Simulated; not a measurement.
One elementary step

Start structure (C₂H₉ClSi, singlet), relaxed at PBE0-D4/def2-TZVP:

```json
{"atom": "Si1", "x (Å)": "-0.3441", "y (Å)": "-0.1935", "z (Å)": "1.4438"}
{"atom": "C2", "x (Å)": "0.8893", "y (Å)": "-0.2998", "z (Å)": "0.0391"}
{"atom": "C3", "x (Å)": "0.2992", "y (Å)": "-0.8672", "z (Å)": "-1.2490"}
{"atom": "H4", "x (Å)": "0.2642", "y (Å)": "0.3731", "z (Å)": "2.6763"}
{"atom": "H5", "x (Å)": "-1.4877", "y (Å)": "0.6950", "z (Å)": "1.0604"}
{"atom": "H6", "x (Å)": "-0.9267", "y (Å)": "-1.5269", "z (Å)": "1.7529"}
{"atom": "H7", "x (Å)": "-1.2412", "y (Å)": "2.0979", "z (Å)": "-0.1622"}
{"atom": "Cl8", "x (Å)": "-0.9174", "y (Å)": "2.9760", "z (Å)": "-1.0449"}
{"atom": "H9", "x (Å)": "1.2971", "y (Å)": "0.7014", "z (Å)": "-0.1356"}
{"atom": "H10", "x (Å)": "1.7298", "y (Å)": "-0.9140", "z (Å)": "0.3803"}
{"atom": "H11", "x (Å)": "-0.1081", "y (Å)": "-1.8699", "z (Å)": "-1.0961"}
{"atom": "H12", "x (Å)": "-0.5090", "y (Å)": "-0.2376", "z (Å)": "-1.6293"}
{"atom": "H13", "x (Å)": "1.0544", "y (Å)": "-0.9348", "z (Å)": "-2.0357"}
```

The step: C₂H₈Si (CC[SiH3]) + HCl → SiH₃Cl ([SiH3][Cl]) + C₂H₆ (CC); bonds formed: Si1–Cl8, C2–H7; bonds broken: Si1–C2, H7–Cl8. Program: an electronic-structure code. Basis: def2-TZVPP and def2-QZVPP. Cores are frozen in the correlated methods. Extrapolation: Hartree–Fock as exp(−7.88 √X), correlation as X^−2.97. Energies below are by CCSD(T) at an estimated basis limit (MP2 extrapolated from triple and quadruple zeta, plus CCSD(T) − MP2 in triple zeta).

What are the electronic barrier and the energy of the step, from the start structure to the end structure? (To be estimated.)

Computed: Barrier 1.772 eV; step energy -1.045 eV (downhill); reverse barrier, their difference, 2.817 eV. Barrier and step energy count from the start structure, the reverse barrier from the end structure.

The saddle point: One imaginary mode of 547i cm⁻¹.
| pair | start (Å) | saddle (Å) | end (Å) |
| --- | --- | --- | --- |
| Si1–Cl8 | 4.07 | 2.59 | 2.05 |
| C2–H7 | 3.21 | 1.26 | 1.09 |
| Si1–C2 | 1.87 | 2.14 | 4.23 |
| H7–Cl8 | 1.29 | 1.77 | 3.27 |

Zero-point energy (harmonic, PBE0-D4): ZPE is 2.671 eV at the start and 2.691 eV at the saddle, so the barrier goes from 1.772 to 1.792 eV.

No T1 diagnostic of these runs exceeds 0.011.

Labels in which every atom is bracketed show which atoms are joined, not bond orders.

For scale, one of the runs: CCSD(T)/def2-TZVPP, 272 basis functions, launched by `dft run in.yaml --threads 8 --pin off --events-out ev --progress --plain --max-ram 19148MiB`. Hardware: 8 CPU threads of an Intel Xeon 6975P-C, shared host. Wall time 23 s; peak host memory 7.6 GiB.
